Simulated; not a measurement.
Reactions of CH$_{8}$AlClSi$_{2}$, SMILES `[AlH2][SiH]([SiH3])CCl`.

Calculated with an electronic-structure code (gas phase, PBE0-D4/def2-TZVP geometries, no zero-point term in ΔE). CCSD(T)/CBS is the MP2 limit (def2-TZVPP, def2-QZVPP) plus CCSD(T) − MP2 in def2-TZVPP, frozen cores. This one scheme is used for every species. DFT in def2-TZVPP. Triplets are unrestricted, without spin–orbit coupling. Each species was taken in one conformer, which may not be the lowest. Close contacts that the SMILES don't draw, and that count in the energies: Cl···Al 2.56 Å in `[AlH2][SiH]([SiH3])CCl`; Cl···Al 2.50 Å in `[SiH3][CH2][AlH][SiH2]Cl`; Al···Cl 2.52 Å in `C[SiH](Cl)[SiH2][AlH2]`.

```csv
reaction,CCSD(T)/CBS(def2) (kcal/mol)
`[AlH2][SiH]([SiH3])CCl` + `N=C(N)O` → `N/C(O)=[N]\[AlH2]` + `[SiH3][SiH2]CCl`,?
`[AlH2][SiH]([SiH3])CCl` → `[AlH2][SiH]([SiH3])Cl` + `[CH2]` (triplet),79.2
`[AlH2][SiH]([SiH3])CCl` + `C=C[SiH3]` → `C=C[SiH2][AlH2]` + `[SiH3][SiH2]CCl`,7.7
`[AlH2][SiH]([SiH3])CCl` → `C[Si]([AlH2])([SiH3])Cl`,?
`[AlH2][SiH]([SiH3])CCl` → `[SiH3][CH2][AlH][SiH2]Cl`,-36.2
`[AlH2][SiH]([SiH3])CCl` + H₂ → `[SiH3][SiH2]CCl` + `[AlH3]`,?
`[AlH2][SiH]([SiH3])CCl` + SiH₄ → `[AlH2][SiH]([SiH3])[SiH3]` + `CCl`,-2.5
`[AlH2][SiH]([SiH3])CCl` + `CCC(O)O` → `O[SiH]([SiH3])CCl` + `CC[CH](O)[AlH2]`,-15.0
`[AlH2][SiH]([SiH3])CCl` + silanol → `[AlH2][SiH]([SiH3])O[SiH3]` + `CCl`,-18.0
`[AlH2][SiH]([SiH3])CCl` → `C[SiH](Cl)[SiH2][AlH2]`,-43.9
```

Task: Fill in the missing values. (Best estimate.)

Result: the program gave: `[AlH2][SiH]([SiH3])CCl` + `N=C(N)O` → `N/C(O)=[N]\[AlH2]` + `[SiH3][SiH2]CCl`: -18.9 kcal/mol; `[AlH2][SiH]([SiH3])CCl` → `C[Si]([AlH2])([SiH3])Cl`: -35.1 kcal/mol; `[AlH2][SiH]([SiH3])CCl` + H₂ → `[SiH3][SiH2]CCl` + `[AlH3]`: +3.8 kcal/mol.

Largest T1 diagnostic: 0.014, for `[AlH2][SiH]([SiH3])[SiH3]`.

Wall times of runs on species here (2 to 14 atoms): PBE0-D4/def2-TZVPP single point (21 runs), 0.05 to 6.5 s each; MP2/def2-QZVPP single point (16 runs), 4.3 to 47 s each; PBE0-D4/def2-TZVP relaxation (21 runs), 0.15 s to 5.1 min each; CCSD(T)/def2-TZVPP single point (21 runs), 0.1 s to 17 min each. They ran on 2 to 4 threads of various AMD EPYC, Arm Neoverse and Intel Xeon processors (where recorded). Some hosts were shared, and the program was a development build.
